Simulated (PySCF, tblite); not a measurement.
Compound: C5H9ClSSi.
Atom-mapped SMILES: `[CH2:1]=[CH:2]/[C:3]([CH3:4])=[C:5](\[Cl:6])[S:7][SiH3:8]` (hydrogens: H9, H10 on C1; H11 on C2; H12, H13, H14 on C4; H15, H16, H17 on Si8)

Structure used (GFN2-xTB), in Å, numbered top down from 1:
```xyz
17
C5H9ClSSi angstrom
C     -2.874   -0.942    1.065
C     -1.549   -0.987    0.944
C     -0.737   -0.005    0.250
C     -1.432    1.160   -0.389
C      0.602   -0.124    0.175
Cl     1.440   -1.457    0.909
S      1.638    1.026   -0.659
Si     3.628    0.241   -0.303
H     -3.406   -1.713    1.594
H     -3.473   -0.152    0.648
H     -1.016   -1.815    1.390
H     -2.143    0.806   -1.132
H     -0.717    1.817   -0.874
H     -1.974    1.727    0.366
H      3.868    0.243    1.132
H      3.728   -1.065   -0.935
H      4.410    1.253   -0.997
```

Jobs on this species (17 atoms, 86 electrons) with PySCF (density fitting) and tblite. Hardware of each: one thread, Arm Neoverse N1 (aarch64), shared host. The host was shared with other jobs, so the times are rough.

```json
{"level and settings": "GFN2-xTB", "work": "Hessian by finite differences", "basis functions": "–", "SCF cycles": "–", "wall time": "?"}
{"level and settings": "GFN2-xTB", "work": "L-BFGS relaxation", "basis functions": "–", "SCF cycles": "–", "wall time": "?"}
{"level and settings": "PBE0/pcSseg-1", "work": "shieldings, charges and field gradients", "basis functions": "202", "SCF cycles": "14", "wall time": "67 s"}
{"level and settings": "CAM-B3LYP/def2-SVPD", "work": "8 singlets by full TDDFT, 3 Tamm–Dancoff triplets, polarisability, density and orbital grids written", "basis functions": "250", "SCF cycles": "13", "wall time": "2.5 min"}
```

Q: Fill in the missing figures.

A: 
